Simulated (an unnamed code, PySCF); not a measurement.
Complex: N2 (SMILES N#N) (first 2 atoms) with GeH4 (SMILES [GeH4]); geometry from B3LYP-D3(BJ)/def2-TZVP.
(charge 0, multiplicity 1):
```xyz
7

N     -0.440     0.512     0.142
N     -0.115     1.190    -0.649
Ge     0.110    -0.341     3.600
H      1.334     0.267     2.900
H      0.443    -0.594     5.079
H     -0.261    -1.668     2.924
H     -1.071     0.635     3.503
```

Monomers are frozen at their geometry in the pair; levels with a basis set take the counterpoise correction.

Frozen-core correlation. Filled d and f shells under p-block atoms count as core. CBS(a, b) extrapolates the correlation energy as X⁻³ and adds the Hartree–Fock energy of set b.

The values were computed with the unnamed code with Gaussian orbitals; PySCF for the dispersion terms.

PBE/def2-TZVPPD gives -0.6 kJ/mol for the interaction energy.

**Question.** How do the other levels lie against it? Give each less PBE: PBE-D3(BJ)/def2-TZVPPD, r2SCAN/def2-TZVPPD, PBE0/def2-TZVPPD, wB97M-V/def2-TZVPPD, B2PLYP/def2-TZVPPD, MP2/CBS(aug-cc-pVTZ, aug-cc-pVQZ), MP2/CBS(aug-cc-pVTZ, aug-cc-pVQZ) + ΔCCSD(T)/aug-cc-pVTZ.

**Answer.** PBE-D3(BJ)/def2-TZVPPD -2.5; r2SCAN/def2-TZVPPD -0.3; PBE0/def2-TZVPPD 0.2; wB97M-V/def2-TZVPPD -1.8; B2PLYP/def2-TZVPPD 0.5; MP2/CBS(aug-cc-pVTZ, aug-cc-pVQZ) -2.2; MP2/CBS(aug-cc-pVTZ, aug-cc-pVQZ) + ΔCCSD(T)/aug-cc-pVTZ -1.9 kJ/mol. 2 of 7 lie above PBE; the widest gap is to PBE-D3(BJ)/def2-TZVPPD.
